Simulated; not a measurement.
`CN([SiH2]F)[SiH](O)O` + `N[SiH2]F` → `O[SiH](O)N[SiH2]F` + `CN[SiH2]F`  (ligand exchange at the Si–N bond)

Gas-phase electronic energies from the program, PBE0-D4/def2-TZVP geometries. CBS: MP2 limit from def2 TZ/QZ plus the TZ coupled-cluster correction, frozen cores. Each species was taken in one conformer, which may not be the lowest.

```csv
level,ΔE (eV)
MP2/def2-TZVPP,-0.04
SCS-MP2/def2-TZVPP,-0.06
HF/CBS(def2),-0.14
MP2/CBS(def2),-0.04
```

(1) What does CCSD(T)/CBS give? (An estimate is asked.)

Largest T1 diagnostic among the species: 0.012.

Results:

(1) Computed: -0.05 eV. The listed levels differ from it by 0.01, -0.01, -0.09, 0.01 eV.

The D4 term adds +0.05 eV with B3LYP and +0.03 eV with PBE0; it sums over pairs of atoms, weighted by their polarisabilities, and B3LYP, whose exchange is more repulsive, gets the larger term. In def2-TZVPP, CCSD(T) changes the Hartree–Fock value by +0.09 eV (the triples alone add +0.02 eV) and MP2 changes it by +0.10 eV.

B3LYP here is the variant with VWN-RPA as its local correlation; programs differ in this.

CCSD(T)/CBS has its own doubt, a few kJ/mol and more with outer-core shells, so smaller differences from it don't rank the levels.

Wall times of runs on species here (7 to 15 atoms): PBE0-D4/def2-TZVPP single point (4 runs), 1.8 to 15 s each on 2 threads, plus one NVIDIA H100 GPU for 2 of the runs; PBE0-D4/def2-TZVP vibrational analysis (2 runs), 43 s to 3.2 min each on 2 threads. The processor was AMD EPYC 7R13 (where recorded). Some hosts and some GPUs were shared with other jobs. The program was a development build.
